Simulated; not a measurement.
Species: Ir III. Configuration: [Xe] 4f14 5d7 (the NIST ground configuration).

Method: Dirac Kohn-Sham, OLYP, spin-unpolarised, spherical densities, point nucleus; open shells are shared between the two j in proportion to 2j + 1; computed with a radial shooting solver on a logarithmic mesh with Libxc functionals.

Energy parts (hartree):
part                       energy
total                 -17863.3614
kinetic                20362.9105
electron-nucleus      -44790.6497
Hartree                 6919.4028
exchange-correlation    -355.0250

Orbitals (lengths in bohr, moments of r in powers of bohr; r(90%) holds 90 % of the orbital's charge):
orbital  occ.  eigenvalue (hartree)  r(90%)      <r^2>       <r^4>      <r>  small-component weight
1s1/2       2             -2794.143  0.0318  0.0004194   4.809e-07  0.01744                8.51e-02
2s1/2       2             -489.2045   0.114   0.006357  0.00007078  0.07295                1.94e-02
2p1/2       2             -468.6173   0.100   0.004517  0.00004231  0.06017                1.95e-02
2p3/2       4             -408.8102   0.111   0.005709  0.00006391  0.06848                1.74e-02
3s1/2       2             -114.9486   0.279    0.04137    0.002589   0.1899                6.44e-03
3p1/2       2             -105.7403   0.271    0.03782    0.002269   0.1800                6.39e-03
3p3/2       4             -92.63900   0.292    0.04430    0.003076   0.1954                5.79e-03
3d3/2       4             -77.30491   0.265    0.03409    0.002057   0.1704                5.68e-03
3d5/2       6             -74.47032   0.271    0.03586    0.002255   0.1751                5.52e-03
4s1/2       2             -25.03771   0.607     0.2022     0.05925   0.4230                2.16e-03
4p1/2       2             -21.15421   0.620     0.2072     0.06384   0.4264                2.07e-03
4p3/2       4             -18.05098   0.668     0.2409     0.08621   0.4602                1.84e-03
4d3/2       4             -11.69364   0.705     0.2573      0.1059   0.4714                1.64e-03
4d5/2       6             -11.11675   0.722     0.2696      0.1162   0.4827                1.58e-03
5s1/2       2              -4.24966    1.40      1.075       1.685   0.9783                5.20e-04
5p1/2       2              -3.03031    1.54      1.279       2.469    1.063                4.39e-04
4f5/2       6              -3.01866   0.860     0.3443      0.2540   0.5302                1.20e-03
4f7/2       8              -2.90329   0.873     0.3545      0.2703   0.5378                1.17e-03
5p3/2       4              -2.52945    1.69      1.526       3.534    1.161                3.73e-04
5d3/2     2.8              -0.92508    2.43      2.935       15.44    1.582                2.03e-04
5d5/2     4.2              -0.87572    2.52      3.149       17.88    1.638                1.90e-04
6s1/2       0              -0.77858    3.80      7.621       87.32    2.601                7.83e-05
6p1/2       0              -0.55179    4.62      11.26       190.3    3.164                5.05e-05
6p3/2       0              -0.50616    4.95      13.15       254.3    3.428                4.28e-05

The highest occupied level is 5d5/2 at -23.830 eV. Summed over all electrons, <r^2> = 42.32 bohr^2, which gives a Langevin (diamagnetic) susceptibility term of -33.5 x 10^-6 cm^3/mol. For comparison, the ionisation energy in NIST's Atomic Spectra Database is 28 eV (theoretical). In exact Kohn-Sham theory the highest level is minus the ionisation energy, but local and semilocal functionals leave it too shallow, through self-interaction and a potential that decays too fast; potentials with the right tail come closer.

Beside tabulated values, note that spin-unpolarised runs miss the spin-polarisation part of the exchange energy of open shells.

The calculation behind this took 0.27 s (wall time) on one thread (processor not recorded).
